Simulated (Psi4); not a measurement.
HSn (SMILES [SnH]), doublet, at a GFN2-xTB geometry (such geometries of metal compounds can be far from the true shape) (core potentials on Sn).

The Psi4 input:
```
memory 2 GB

molecule mol {
0 2
  Sn   -0.000000   -0.000000   -0.035442
  H     0.000000    0.000000    1.772092
}

set basis def2-svp
set reference uks

energy('b97m-v')
print_variables()
```

Problem. What does this run give for the <S^2>, dipole moment, total energy, number of basis functions?

Solution. 
```yaml
"<S^2>": 0.752
dipole_moment: 0.69 D
total_energy: -429.679877 Ry
number_of_basis_functions: 31
```

These values belong to the state on which the SCF converged, which isn't shown to be the lowest.
